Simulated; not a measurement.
Reactions of F3H3OSiSn, SMILES `[F][Sn]([F])([F])[O][SiH3]`.

Program: an electronic-structure code. Geometries: PBE0-D4/def2-TZVP. ΔE: electronic, gas phase. CCSD(T)/CBS is the MP2 limit (def2-TZVPP, def2-QZVPP) plus CCSD(T) − MP2 in def2-TZVPP, frozen cores. This one scheme is used for every species. Functionals use def2-TZVPP. Elements past krypton have def2 core potentials. For Ge, I, Sn outer-core shells are correlated without core-valence functions, which leaves a few kJ/mol of doubt a bond. Scalar relativity is left out up to krypton. One conformer a species, not always the lowest.

```json
{"reaction": "`[F][Sn]([F])([F])[O][SiH3]` + `C[O][GeH]([F])[Cl]` → `[F][Sn]([F])([F])[F]` + `C[O][GeH]([Cl])[O][SiH3]`", "CCSD(T)/CBS(def2) (kJ/mol)": "3"}
{"reaction": "`[F][Sn]([F])([F])[O][SiH3]` + `C[SiH2][SiH](N)O` → `N[SiH](O)[SiH2][SiH3]` + `C[O][Sn]([F])([F])[F]`", "CCSD(T)/CBS(def2) (kJ/mol)": "?"}
{"reaction": "`[F][Sn]([F])([F])[O][SiH3]` + NH₃ → `[NH2][Sn]([F])([F])[F]` + silanol", "CCSD(T)/CBS(def2) (kJ/mol)": "23"}
{"reaction": "`[F][Sn]([F])([F])[O][SiH3]` + `F[Si](F)(Cl)[GeH3]` → `[F][Sn]([F])([F])[GeH3]` + `F[Si](F)(Cl)O[SiH3]`", "CCSD(T)/CBS(def2) (kJ/mol)": "-167"}
{"reaction": "`[F][Sn]([F])([F])[O][SiH3]` + H₂ → `[F][SnH]([F])[F]` + silanol", "CCSD(T)/CBS(def2) (kJ/mol)": "?"}
{"reaction": "`[F][Sn]([F])([F])[O][SiH3]` + `C[CH2][AlH][I]` → `[F][Sn]([F])([F])[I]` + `C[CH2][AlH][O][SiH3]`", "CCSD(T)/CBS(def2) (kJ/mol)": "?"}
{"reaction": "`[F][Sn]([F])([F])[O][SiH3]` + `CCBS` → `CCBS[SiH3]` + `[OH][Sn]([F])([F])[F]`", "CCSD(T)/CBS(def2) (kJ/mol)": "48"}
{"reaction": "`[F][Sn]([F])([F])[O][SiH3]` + `O[SiH2]O` → `O[SiH](O)[SiH3]` + `[OH][Sn]([F])([F])[F]`", "CCSD(T)/CBS(def2) (kJ/mol)": "109"}
{"reaction": "`[F][Sn]([F])([F])[O][SiH3]` + `N[SiH2]C=O` → `[NH2][Sn]([F])([F])[F]` + `O=C[SiH2]O[SiH3]`", "CCSD(T)/CBS(def2) (kJ/mol)": "-42"}
{"reaction": "`[F][Sn]([F])([F])[O][SiH3]` → `[OH][Sn]([F])([F])[F]` + `[SiH2]`", "CCSD(T)/CBS(def2) (kJ/mol)": "335"}
```

Problem. Fill in the missing values. (Estimate.)

Solution. The calculation gave: `[F][Sn]([F])([F])[O][SiH3]` + `C[SiH2][SiH](N)O` → `N[SiH](O)[SiH2][SiH3]` + `C[O][Sn]([F])([F])[F]`: +186.5 kJ/mol; `[F][Sn]([F])([F])[O][SiH3]` + H₂ → `[F][SnH]([F])[F]` + silanol: +6.2 kJ/mol; `[F][Sn]([F])([F])[O][SiH3]` + `C[CH2][AlH][I]` → `[F][Sn]([F])([F])[I]` + `C[CH2][AlH][O][SiH3]`: -76.1 kJ/mol.

Largest T1 diagnostic: 0.015, for `[F][Sn]([F])([F])[F]`.

Wall-clock times of runs on species here (2 to 14 atoms): PBE0-D4/def2-TZVPP single point (26 runs), 0.05 to 6 s each on 2 to 8 threads, plus one NVIDIA H100 GPU for 2 of the runs; MP2/def2-QZVPP single point (21 runs), 4.3 to 36 s each on 2 to 8 threads, plus one NVIDIA H100 GPU for 2 of the runs; PBE0-D4/def2-TZVP relaxation (25 runs), 0.15 to 73 s each on 2 to 8 threads, plus one NVIDIA H100 GPU for 3 of the runs; CCSD(T)/def2-TZVPP single point (26 runs), 0.1 s to 15 min each on 2 to 8 threads, plus one NVIDIA H100 GPU for 4 of the runs. They ran on various AMD EPYC, Arm Neoverse and Intel Xeon processors (where recorded). Some hosts and some GPUs were shared, and the program was a development build.
